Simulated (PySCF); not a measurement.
C₄H₈F₂S.
SMILES with atom numbers: `[CH3:1][C@H:2]([SH:3])[CH2:4][CH:5]([F:6])[F:7]` (hydrogens: H8, H9, H10 on C1; H11 on C2; H12 on S3; H13, H14 on C4; H15 on C5)

Theory: core-valence-separated Tamm–Dancoff BHandHLYP/aug-pcX-1 (pcseg-1 on H, def2-SVPD on S) in PySCF, non-relativistic, gas phase, PBE0-D3(BJ)/def2-SVP geometry. No empirical shift is added; at this level the pattern usually sits a few eV under experiment.

(1) Give energies, oscillator strengths and core holes at the F K edge.

(2) List the carbon K-edge absorption lines.

## Answers

(1) 
| E (eV) | f | core hole on | main final orbital |
| --- | --- | --- | --- |
| 686.51 | 0.0228 | F6 | spread |
| 686.54 | 0.0235 | F7 | spread |
| 687.14 | 0.0133 | F7 | LUMO+3 (47 %) |
| 687.16 | 0.0146 | F6 | spread |
| 687.55 | 0.0038 | F6 | spread |
| 687.76 | 0.0039 | F7 | LUMO+1 (38 %) |
| 687.84 | 0.0048 | F7 | LUMO+4 (43 %) |
| 687.87 | 0.0024 | F6 | LUMO+1 (55 %) |
| 687.99 | 0.0041 | F7 | LUMO (71 %) |
| 688.04 | 0.0047 | F6 | spread |
| 688.32 | 0.0009 | F6 | LUMO+3 (31 %) |

The first line with a tenth or more of the strongest one's intensity is at 686.51 eV (f = 0.023), with the hole on F6 (fluorine of a CF2 group). The strongest listed is at 686.54 eV (f = 0.023; F7).

(2) 
| E (eV) | f | core hole on | main final orbital |
| --- | --- | --- | --- |
| 285.47 | 0.0187 | C1 | LUMO (78 %) |
| 285.48 | 0.0476 | C2 | spread |
| 286.08 | 0.0208 | C4 | LUMO (35 %) |
| 286.14 | 0.0267 | C1 | LUMO+1 (33 %) |
| 286.32 | 0.0293 | C1 | spread |
| 286.54 | 0.0306 | C4 | LUMO+4 (36 %) |
| 286.64 | 0.0066 | C1 | LUMO+3 (37 %) |
| 286.87 | 0.0189 | C2 | LUMO (59 %) |
| 287.09 | 0.0041 | C4 | LUMO+2 (43 %) |
| 287.16 | 0.0016 | C1 | LUMO+2 (48 %) |
| 287.40 | 0.0061 | C4 | LUMO+1 (40 %) |
| 287.60 | 0.0104 | C1 | spread |
| 287.60 | 0.0024 | C4 | spread |
| 287.84 | 0.0041 | C1 | LUMO+3 (42 %) |
| 287.89 | 0.0009 | C4 | LUMO+4 (39 %) |
| 287.96 | 0.0054 | C1 | spread |
| 287.99 | 0.0036 | C4 | LUMO+5 (33 %) |
| 288.05 | 0.0029 | C1 | spread |
| 288.07 | 0.0061 | C2 | spread |

The first line with a tenth or more of the strongest one's intensity is at 285.47 eV (f = 0.019), with the hole on C1 (methyl carbon). The strongest listed is at 285.48 eV (f = 0.048; C2).

Roots within 0.03 eV whose holes lie on the same, on equivalent or on shared atoms are summed into one line, and the highest roots are left out, as the search may have cut off their partners. Final orbitals are the ground state's empty Kohn–Sham orbitals.

Question: What length of transition dipole belongs to the line at 687.16 eV?

Answer: From f = (2/3) ΔE |μ|² in atomic units, with ΔE = 25.253 Eh and f = 0.0146: |μ| = 0.029 au = 0.07 D.

Only the lowest roots of each edge were sought.

Cost: about 40 s of CPU time on one thread; the machine was shared, so the figure is rough.

The values belong to the conformer `[CH3:1][C@H:2]([SH:3])[CH2:4][CH:5]([F:6])[F:7]`: C1–C2–C4–C5 -170°, C2–C4–C5–F6 59°, H–S3–C2–C1 72°.
